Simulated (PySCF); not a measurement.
B(H)2(Cl)(HNMe2) (C₂H₉BClN), SMILES BCl.CNC (of its parts, which are bonded in the computed structure), neutral, multiplicity 1.

Geometry optimised at B3LYP-D3(BJ)/def2-SVP. The structure was generated by enumeration; whether it is a known compound was not checked.

The numbers are results of TDDFT-PBE/def2-SVPD (PySCF), not measurements.

Vertical excitations. Gas-phase values at a fixed geometry. State labels are in the subgroup Cs.

Computed lowest excited states:
| state | symmetry | energy (eV) | λ (nm) | f | main pairs |
|---|---|---|---|---|---|
| S1 | A" | 5.09 | 244 | 0.001 | HOMO→LUMO 100 % |
| S2 | A' | 5.76 | 215 | 0.031 | HOMO−1→LUMO 99 % |
| S3 | A" | 6.04 | 205 | 0.004 | HOMO→LUMO+1 100 % |
| S4 | A' | 6.40 | 194 | 0.006 | HOMO→LUMO+2 100 % |
| S5 | A' | 6.66 | 186 | 0.016 | HOMO−1→LUMO+1 100 % |
| S6 | A" | 6.70 | 185 | 0.002 | HOMO→LUMO+3 100 % |
| S7 | A" | 7.01 | 177 | 0.010 | HOMO→LUMO+4 74 %, HOMO−1→LUMO+2 25 % |
| S8 | A" | 7.01 | 177 | 0.015 | HOMO−1→LUMO+2 75 %, HOMO→LUMO+4 24 % |
| S9 | A" | 7.12 | 174 | 0.012 | HOMO−2→LUMO 99 % |
| S10 | A' | 7.22 | 172 | 0.006 | HOMO−3→LUMO 99 % |
| T1 | A" | 5.05 | 245 | 0 | HOMO→LUMO 100 % |
| T2 | A' | 5.65 | 220 | 0 | HOMO−1→LUMO 100 % |
| T3 | A" | 5.97 | 208 | 0 | HOMO→LUMO+1 99 % |
| T4 | A' | 6.37 | 195 | 0 | HOMO→LUMO+2 100 % |
Triplets are in the Tamm–Dancoff approximation, which puts them higher than full response would, so one can lie above its singlet here.
